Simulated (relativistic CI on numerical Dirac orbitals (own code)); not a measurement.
Radial Dirac CI calculation of As XXI.

Command:

```sh
python run_levels.py task.json out
```

Input:

```
atom As  Z=33  charge=20  electrons=13
nucleus A=75  rms_radius_fm=4.0968
hamiltonian dirac-coulomb  breit=on  qed=on  c_scale=1
orbitals kli  potential=per-configuration
slater_scale 1
correlation none
mixing on
grid step=0.0125 r_max=5.3
scf mixing=2.5 start=green max_iterations=90 tolerance=2e-08 node_fill=0.05
configurations
  [Ne] 3s2 3p
  [Ne] 3s 3p2
  [Ne] 3s2 3d
end
```

Output:

```
SCF 1: [Ne] 3s2 3p
 iter      energy (Ha)   residual   last orbital (Ha)
    1     -2009.560439   3.24e+00    -40.74558
    2     -1918.355068   6.43e+00    -18.27020
    3     -2026.467922   2.18e-01    -29.91475
    4     -2026.564012   9.40e-02    -30.04418
    5     -2026.582268   5.59e-03    -29.75834
    6     -2026.582109   3.56e-05    -29.77550
    7     -2026.582118   3.21e-04    -29.77424
    8     -2026.582107   1.59e-06    -29.77540
    9     -2026.582107   3.49e-07    -29.77540
   10     -2026.582107   1.19e-07    -29.77540
   11     -2026.582107   5.68e-11    -29.77540
SCF 2: [Ne] 3s 3p2
 iter      energy (Ha)   residual   last orbital (Ha)
    1     -2007.044424   3.27e+00    -40.74558
    2     -1912.713284   6.53e+00    -17.71485
    3     -2024.459716   2.25e-01    -29.81788
    4     -2024.550308   1.05e-01    -29.90932
    5     -2024.572066   3.73e-03    -29.62221
    6     -2024.571990   7.50e-05    -29.63412
    7     -2024.571989   1.66e-05    -29.63380
    8     -2024.571989   1.40e-07    -29.63376
    9     -2024.571989   9.60e-08    -29.63376
   10     -2024.571989   1.53e-08    -29.63376
SCF 3: [Ne] 3s2 3d
 iter      energy (Ha)   residual   last orbital (Ha)
    1     -2005.800625   3.27e+00    -39.29092
    2     -1907.043411   6.49e+00    -16.82613
    3     -2023.459758   2.30e-01    -27.16123
    4     -2023.571747   8.59e-02    -27.17768
    5     -2023.586618   1.29e-02    -26.84026
    6     -2023.586332   1.72e-03    -26.88483
    7     -2023.586397   2.91e-05    -26.87887
    8     -2023.586397   1.72e-06    -26.87901
    9     -2023.586397   1.69e-06    -26.87899
   10     -2023.586397   1.07e-07    -26.87900
   11     -2023.586397   7.30e-11    -26.87900
orbital energies (Ha): 1s -462.2997  2s -85.4517  2p1/2 -79.9153  2p3/2 -78.5351  3s -31.9255  3p1/2 -30.0808  3p3/2 -29.7754
configuration averages (Ha): Dirac-Coulomb, Breit, QED
  3s2 3p                       -2026.582107    0.987445    0.715387
  3s 3p2                       -2024.571989    0.989721    0.707520
  3s2 3d                       -2023.586397    0.978017    0.715122
levels: no., configuration, term, J, E (cm-1), weight
   1 3s2 3p                 2P*  1/2              0.0  1.00
   2 3s2 3p                 2P*  3/2          64541.0  1.00
   3 3s 3p2                 4P   1/2         326320.3  0.96
   4 3s 3p2                 4P   3/2         356742.8  0.99
   5 3s 3p2                 4P   5/2         384887.1  0.91
   6 3s 3p2                 2D   3/2         471083.7  0.84
   7 3s 3p2                 2D   5/2         484854.0  0.79
   8 3s 3p2                 2S   1/2         563458.2  0.56
   9 3s 3p2                 2P   1/2         629504.2  0.60
  10 3s 3p2                 2P   3/2         648598.5  0.96
  11 3s2 3d                 2D   3/2         726017.9  0.85
  12 3s2 3d                 2D   5/2         734332.8  0.88
lowest total energy -2025.075323 Ha
end: converged
```

Against the reference input this run has: SCF mixing 2.5. The reference run ends at -2025.075323 Ha with Breit and QED terms. The iteration limit was 90 against 150. The change (SCF mixing 2.5) leaves the energy and the levels as they were.
